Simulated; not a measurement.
Consider the redistribution: `C[SiH](N)[SeH]` + `CO[SiH2][SiH2]N` → `C[SiH](N)[SiH2]N` + `CO[SiH2][SeH]`.

Calculated with an electronic-structure code (gas phase, PBE0-D4/def2-TZVP geometries, no zero-point term in ΔE). CBS: MP2 limit from def2 TZ/QZ plus the TZ coupled-cluster correction, frozen cores. For Se outer-core shells are correlated without core-valence functions, which leaves a few kJ/mol of doubt a bond. Scalar relativity is left out up to krypton. Each species was taken in one conformer, which may not be the lowest.

| level | ΔE (kJ/mol) |
| --- | --- |
| MP2/def2-QZVPP | 5.8 |
| SCS-MP2/def2-QZVPP | 6.0 |

**Question.** What does CCSD(T)/CBS give? (An estimate is asked.)

**Answer.** The program gave: +5.9 kJ/mol. The listed levels differ from it by -0.1, 0.1 kJ/mol.

Largest T1 diagnostic among the species: 0.011.

CCSD(T)/CBS has its own doubt, a few kJ/mol and more with outer-core shells, so smaller differences from it don't rank the levels.

Wall time of a run on species here: PBE0-D4/def2-TZVP vibrational analysis, 2.2 min. It ran on 4 threads of Arm Neoverse V1. Shared host; development build.
